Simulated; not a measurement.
Results of a calculation; reference values are marked as such.
Species: the francium ion Fr4+. Configuration: [Hg] 6p2 7s1 (not the ground configuration).

Code: a radial shooting solver on a logarithmic mesh with Libxc functionals. Model: scalar-relativistic Kohn-Sham, B86b exchange with PBE correlation, spin-polarised, spherical densities, finite nucleus; open shells are filled with parallel spins first (spin-orbit coupling, left out, can overturn this in heavy ions); Fermi nuclear charge, rms radius 5.6951 fm.

Energy parts (eV):
part                       energy
total                  -659755.91
kinetic                 758933.05
electron-nucleus      -1652907.45
Hartree                 245860.73
exchange-correlation    -11642.24

Orbitals (lengths in bohr, moments of r in powers of bohr; r(90%) holds 90 % of the orbital's charge):
| orbital | occ. | eigenvalue (eV) | <r> | r(90%) |
|---|---|---|---|---|
| 1s up | 1 | -101362.6 | 0.01480 | 0.0273 |
| 1s down | 1 | -101362.5 | 0.01480 | 0.0273 |
| 2s up | 1 | -18582.47 | 0.06222 | 0.0970 |
| 2s down | 1 | -18582.43 | 0.06222 | 0.0970 |
| 2p up | 3 | -15722.62 | 0.05719 | 0.0934 |
| 2p down | 3 | -15722.57 | 0.05719 | 0.0934 |
| 3s up | 1 | -4618.333 | 0.1605 | 0.236 |
| 3s down | 1 | -4618.283 | 0.1605 | 0.236 |
| 3p up | 3 | -3811.847 | 0.1635 | 0.245 |
| 3p down | 3 | -3811.792 | 0.1635 | 0.245 |
| 3d up | 5 | -3049.592 | 0.1484 | 0.230 |
| 3d down | 5 | -3049.540 | 0.1484 | 0.230 |
| 4s up | 1 | -1151.790 | 0.3502 | 0.501 |
| 4s down | 1 | -1151.706 | 0.3502 | 0.501 |
| 4p up | 3 | -887.6679 | 0.3750 | 0.542 |
| 4p down | 3 | -887.5786 | 0.3750 | 0.542 |
| 4d up | 5 | -600.8914 | 0.3913 | 0.580 |
| 4d down | 5 | -600.7915 | 0.3913 | 0.580 |
| 4f up | 7 | -289.6269 | 0.3970 | 0.621 |
| 4f down | 7 | -289.5184 | 0.3969 | 0.621 |
| 5s up | 1 | -266.6022 | 0.7495 | 1.06 |
| 5s down | 1 | -266.3683 | 0.7494 | 1.06 |
| 5p up | 3 | -188.5051 | 0.8463 | 1.21 |
| 5p down | 3 | -188.2518 | 0.8455 | 1.21 |
| 5d up | 5 | -102.2521 | 1.026 | 1.51 |
| 5d down | 5 | -101.7642 | 1.020 | 1.49 |
| 6s up | 1 | -70.2232 | 1.667 | 2.35 |
| 6s down | 1 | -68.2980 | 1.656 | 2.34 |
| 6p up | 2 | -51.2302 | 1.980 | 2.81 |
| 6p down | 0 | -49.0105 | 1.974 | 2.80 |
| 7s up | 1 | -29.0059 | 3.340 | 4.64 |

The highest occupied level is 7s up at -29.006 eV. The configuration is held as typed, so some empty levels lie below it. Summed over all electrons, <r^2> = 51.35 bohr^2, which gives a Langevin (diamagnetic) susceptibility term of -40.7 x 10^-6 cm^3/mol.

Run on one thread of a shared host, so times are rough (Arm Neoverse V2): 0.3 s of CPU time, 0.3 s wall, 15 iterations on 2266 mesh points.
